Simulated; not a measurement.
Values are calculated unless marked as measured or tabulated.
Db II, 104 electrons, occupied as [Rn] 5f14 6d2 7s2.

Code: a radial shooting solver on a logarithmic mesh with Libxc functionals. Model: scalar-relativistic Kohn-Sham, PBEsol, spin-polarised, spherical densities, point nucleus; open shells are filled with parallel spins first (spin-orbit coupling, left out, can overturn this in heavy ions).

Energy parts (Ry):
total: -79020.7949
kinetic: 100419.2121
electron-nucleus: -206891.7391
Hartree: 28642.0683
exchange-correlation: -1190.3362

Orbitals (lengths in bohr, moments of r in powers of bohr; r(max) is where P^2 peaks):
\begin{tabular}{lrrr}
orbital & occ. & eigenvalue (Ry) & r(max) \\ \hline
1s down & 1 & -11931.38 & 0.006168 \\
1s up & 1 & -11931.38 & 0.006168 \\
2s up & 1 & -2355.335 & 0.03865 \\
2s down & 1 & -2355.332 & 0.03865 \\
2p up & 3 & -1837.789 & 0.03477 \\
2p down & 3 & -1837.786 & 0.03477 \\
3s up & 1 & -619.3256 & 0.1109 \\
3s down & 1 & -619.3249 & 0.1109 \\
3p up & 3 & -479.9934 & 0.1176 \\
3p down & 3 & -479.9927 & 0.1176 \\
3d up & 5 & -385.2021 & 0.09690 \\
3d down & 5 & -385.2005 & 0.09690 \\
4s up & 1 & -170.2758 & 0.2457 \\
4s down & 1 & -170.2738 & 0.2457 \\
4p up & 3 & -125.1446 & 0.2704 \\
4p down & 3 & -125.1427 & 0.2704 \\
4d up & 5 & -89.02620 & 0.2728 \\
4d down & 5 & -89.02398 & 0.2728 \\
4f up & 7 & -53.69536 & 0.2315 \\
4f down & 7 & -53.69335 & 0.2315 \\
5s up & 1 & -41.33515 & 0.4950 \\
5s down & 1 & -41.33050 & 0.4950 \\
5p up & 3 & -26.64377 & 0.5604 \\
5p down & 3 & -26.63992 & 0.5605 \\
5d up & 5 & -13.95001 & 0.6210 \\
5d down & 5 & -13.94615 & 0.6210 \\
6s up & 1 & -6.86522 & 1.019 \\
6s down & 1 & -6.83673 & 1.018 \\
6p up & 3 & -3.37672 & 1.250 \\
6p down & 3 & -3.31667 & 1.245 \\
5f up & 7 & -2.37128 & 0.7223 \\
5f down & 7 & -2.35575 & 0.7220 \\
7s up & 1 & -1.02418 & 2.520 \\
7s down & 1 & -0.94400 & 2.545 \\
6d up & 2 & -0.82190 & 1.789 \\
6d down & 0 & -0.73408 & 1.776 \\
7p up & 0 & -0.50202 & 3.488 \\
7p down & 0 & -0.45811 & 3.587 \\
\end{tabular}

The highest occupied level is 6d up at -11.182 eV. Spin moment in Bohr magnetons: 2. For comparison, the ionisation energy in NIST's Atomic Spectra Database is 14 eV (theoretical). In exact Kohn-Sham theory the highest level is minus the ionisation energy, but local and semilocal functionals leave it too shallow, through self-interaction and a potential that decays too fast; potentials with the right tail come closer. The density falls to 0.001 e/bohr^3 at r = 4.49 bohr. Summed over all electrons, <r^2> = 71.71 bohr^2, which gives a Langevin (diamagnetic) susceptibility term of -56.8 x 10^-6 cm^3/mol.

The calculation behind this needed 0.59 s of wall time on one thread of Arm Neoverse N1. The host was shared with other jobs.
